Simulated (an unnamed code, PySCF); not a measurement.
C5H6N (SMILES c1cc[nH+]cc1), charge +1, singlet, at a GFN2-xTB geometry, with bond 9-4 at 2.4 times its length. Base run: CASSCF(6,5)/STO-3G in PySCF.

Here is a job for PySCF.
```python
from pyscf import gto, scf, mcscf
import numpy

mol = gto.Mole()
mol.atom = '''
    N    -0.00300257   -0.00278217    1.30927041
    C     0.00324592    0.00300766   -1.41538575
    C     0.00158461    1.17076713    0.66910507
    C    -0.00464209   -1.17360018    0.66410906
    C    -0.00155375   -1.19967832   -0.71622101
    C     0.00482705    1.20271135   -0.71110135
    H     0.00572175    0.00530176   -2.49497163
    H     0.00261701    2.07147618    1.26547810
    H    -0.01366350   -3.34136524    2.08617796
    H    -0.00287879   -2.14464987   -1.23615694
    H     0.00852759    2.14988403   -1.22700500
    H    -0.00533904   -0.00494713    2.32808872
'''
mol.basis = 'sto-3g'
mol.charge = 1
mol.verbose = 3
mol.build()

mf = scf.RHF(mol)
mf.kernel()
mc = mcscf.CASSCF(mf, 5, 6)
mc.fix_spin_(ss=0.0)
mc.kernel()
occ = numpy.linalg.eigvalsh(mc.fcisolver.make_rdm1(mc.ci, mc.ncas, mc.nelecas))[::-1]
ss = mc.fcisolver.spin_square(mc.ci, mc.ncas, mc.nelecas)[0]
print('natural occupations', occ.round(4), ' <S^2>', round(ss, 4))
```

Programs used: unnamed code, PySCF; a row that names a program was run with it.

Each row names what was changed in the base input (with any setting that the change needs).

| change | ΔE vs base (kcal/mol) | natural occupations | <S^2> of the state |
|---|---|---|---|
| base | 0.000 | 2.00 1.93 1.33 0.67 0.08 | 0.00 |
| orbitals = fixed (CASCI); correction = SC-NEVPT2 | ? | 1.98 1.97 1.36 0.64 0.05 | 0.00 |
| active space = 8 electrons, 8 orbitals | -44.80 | 1.95 1.90 1.87 1.34 0.66 0.12 0.11 0.05 | 0.00 |
| active space = 2 electrons, 3 orbitals | 16.45 | 1.33 0.67 0.00 | 0.00 |
| correction = SC-NEVPT2 | -194.1 | 2.00 1.93 1.33 0.67 0.08 | 0.00 |
| active space = 4 electrons, 4 orbitals | ? | ? | 0.00 |
| solver = newton | 0.000 | 2.00 1.93 1.33 0.67 0.08 | 0.00 |
| code = unnamed | -0.71 | - | - |
| active space = 2 electrons, 4 orbitals | 16.45 | 1.33 0.67 0.00 0.00 | 0.00 |
| code = unnamed; correction = SC-NEVPT2, all electrons | -194.4 | - | - |
| orbitals = fixed (CASCI) | ? | 1.98 1.97 1.36 0.64 0.05 | 0.00 |

Task: Some entries are withheld; supply them.

Result: 
- orbitals = fixed (CASCI); correction = SC-NEVPT2, ΔE vs base (kcal/mol): -193.3
- active space = 4 electrons, 4 orbitals, ΔE vs base (kcal/mol): 2.66
- active space = 4 electrons, 4 orbitals, natural occupations: 1.93 1.33 0.67 0.07
- orbitals = fixed (CASCI), ΔE vs base (kcal/mol): 15.29

Active orbitals are taken around the Fermi level unless the row says otherwise; CASSCF can end in different local minima, and two programs can end on different orbitals. State-averaged rows give the lowest state.
